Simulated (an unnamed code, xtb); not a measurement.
Stretching the Ga1–H2 bond in CH5GaO (SMILES [CH3][GaH][OH]) (multiplicity 1 held, fragments rigid). Energies count from the point at 1.570 Å.
Geometry at that point (charge 0, multiplicity 1):
```xyz
8

Ga    -0.204    -0.201    -0.188
H     -1.124    -1.182    -0.999
C      0.234     1.685    -0.523
H      0.710     1.800    -1.499
H      0.908     2.055     0.248
H     -0.672     2.293    -0.527
O      0.589    -0.881     1.285
H      0.383    -1.803     1.461
```

Restricted levels (R-, RO-) in cc, def2 and unpolarised 6-31G sets keep to the state of the molecule at rest. Unrestricted levels (U-) break spin symmetry where that is lower. Active spaces are followed from a long bond inwards. Levels need not reach the same state.

Correlated levels freeze the cores. Filled d and f shells under p-block atoms count as core.

The values were computed with the unnamed code (Gaussian basis) for Hartree–Fock, density functionals and correlated methods; xtb for the GFN methods. Values without a source in brackets are computed. The GFN methods have no spin term and hold the electronic entropy of 300 K.

```json
[
 {"level": "GFN2-xTB", "energy at R = 5.025 Å (kcal/mol)": "83.28"},
 {"level": "R-HF/cc-pVDZ", "energy at R = 5.025 Å (kcal/mol)": "155.49"},
 {"level": "U-MP2/cc-pVDZ", "energy at R = 5.025 Å (kcal/mol)": "77.04"},
 {"level": "R-SCS-MP2/cc-pVDZ", "energy at R = 5.025 Å (kcal/mol)": "___"},
 {"level": "U-SCS-MP2/cc-pVDZ", "energy at R = 5.025 Å (kcal/mol)": "79.57"},
 {"level": "R-CCSD/cc-pVDZ", "energy at R = 5.025 Å (kcal/mol)": "90.95"},
 {"level": "U-CCSD(T)/cc-pVDZ", "energy at R = 5.025 Å (kcal/mol)": "79.90"},
 {"level": "FIC-NEVPT4(SD) on CASSCF(2,2)/cc-pVDZ", "energy at R = 5.025 Å (kcal/mol)": "79.95"},
 {"level": "FIC-MRCISD+Q on CASSCF(2,2)/cc-pVDZ", "energy at R = 5.025 Å (kcal/mol)": "80.71"}
]
```

Problem. Some entries are withheld; supply them.

Solution. 
- R-SCS-MP2/cc-pVDZ, energy at R = 5.025 Å (kcal/mol): 103.12

At 5.025 Å R-CCSD ends too high (90.95 kcal/mol, against 79.90 to 80.71 from U-CCSD(T) and the two multireference levels), as do R-SCS-MP2 and R-HF: this is a failure of these methods on a closed-shell reference as the bond breaks, not the bond's true energy.

Doubts at one or more of the structures used: a restricted determinant that unrestricted orbitals would lower (R-HF/cc-pVDZ, R-SCS-MP2/cc-pVDZ, R-CCSD/cc-pVDZ); a spin-contaminated determinant (U-MP2/cc-pVDZ, U-SCS-MP2/cc-pVDZ, U-CCSD(T)/cc-pVDZ); other coupled-cluster roots lie near (R-CCSD/cc-pVDZ); T1 above 0.05 (R-CCSD/cc-pVDZ).

The unnamed code is a program for electronic structure.
